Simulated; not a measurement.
Reactions of `[CH3][Sb]([NH2])[SiH3]`.

Gas-phase electronic energies from the program, PBE0-D4/def2-TZVP geometries. CCSD(T)/CBS adds triple-zeta CCSD(T) − MP2 to the extrapolated MP2 energy (def2 sets, frozen cores). This one scheme is used for every species, atoms too. DFT in def2-TZVPP. B3LYP here is the variant with VWN-RPA as its local correlation; programs differ in this. No spin–orbit coupling; open shells (•) take unrestricted orbitals. Spin–orbit coupling would lower the free atoms: a little for C, Si. def2 core potentials past Kr. Bonds to Sb are less sure, by a few kJ/mol each and by 10 to 20 or more in all where they break to atoms, as the def2 sets lack core-valence functions. One conformer a species, not always the lowest.

```tsv
reaction	PBE0-D4 (kcal/mol)	PBE-D4 (kcal/mol)	B3LYP-D4 (kcal/mol)
`[CH3][Sb]([NH2])[SiH3]` + H₂S → `[CH3][Sb]([SiH3])[SH]` + NH₃	-18.6	-18.0	-17.7
`[CH3][Sb]([NH2])[SiH3]` → `[CH3][SbH][NH2]` + `[SiH2]`	67.4	66.2	62.6
`[CH3][Sb]([NH2])[SiH3]` → C• + 8 H• + N• + Sb• + Si•	887.9	902.3	898.7
`[CH3][Sb]([NH2])[SiH3]` + `O[SiH]([SiH3])Cl` → `CO[SiH]([SiH3])Cl` + `[NH2][SbH][SiH3]`	17.7	17.8	16.7
`[CH3][Sb]([NH2])[SiH3]` + `N=CCl` → `[SiH3]/N=C/Cl` + `[CH3][SbH][NH2]`	-2.0	-1.1	-4.6
`[CH3][Sb]([NH2])[SiH3]` + `O[Si](O)(F)Cl` → `O[Si](F)(Cl)O[SiH3]` + `[CH3][SbH][NH2]`	-14.2	-12.0	-18.0
`[CH3][Sb]([NH2])[SiH3]` + H₂ → `[CH3][SbH][SiH3]` + NH₃	-10.8	-8.8	-9.3
`[CH3][Sb]([NH2])[SiH3]` → `[CH2]` (triplet) + `[NH2][SbH][SiH3]`	109.0	111.5	108.3
`[CH3][Sb]([NH2])[SiH3]` + `BOCO` → `BOCO[SiH3]` + `[CH3][SbH][NH2]`	-9.3	-7.7	-12.9
`[CH3][Sb]([NH2])[SiH3]` + `COC(=O)O` → dimethyl carbonate + `[NH2][SbH][SiH3]`	16.3	16.4	15.4
```

Give the CCSD(T)/CBS values in the same order. (Best estimate.)

The program gave: -17.7, 63.7, 896.6, 19.8, -3.4, -17.4, -9.2, 111.4, -12.4, 17.7 kcal/mol.

Largest T1 diagnostic: 0.014, for `[SiH2]`.

Wall-clock times of runs on species here (2 to 12 atoms): PBE-D4/def2-TZVPP single point (20 runs), 0.1 to 6 s each on 2 to 4 threads, plus one NVIDIA H100 GPU for one of the runs; PBE0-D4/def2-TZVP vibrational analysis (16 runs), 0.15 s to 4.4 min each on 2 to 4 threads. They ran on various AMD EPYC, Arm Neoverse and Intel Xeon processors (where recorded). Some hosts and some GPUs were shared, so the times are rough. The program was a development build.
